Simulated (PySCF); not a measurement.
B(Me)2(OH)(NH3) (C2H10BNO), SMILES CB(C)O.N (of its parts, which are bonded in the computed structure), neutral, multiplicity 1.

Coordinates come from a PBE0-D3(BJ)/def2-SVP optimisation. The structure was generated by enumeration; whether it is a known compound was not checked. One conformer was computed; it need not be the lowest.

Computed with PBE/def2-TZVP (PySCF).

Computed frontier levels, gap, dipole moment and polarisability:
```yaml
highest_occupied_level: -5.67 eV
lowest_empty_level: -0.67 eV
orbital_gap: 5.00 eV
dipole_moment: 4.41 D
quadrupole, principal values (traceless, Buckingham form, about the centre of nuclear charge): -8.39, -0.94, 9.33 D·Å
mean_static_polarisability: 59.1 bohr³ (8.76 Å³)
polarisability_principal_values: 56.0, 60.0, 61.4 bohr³
```
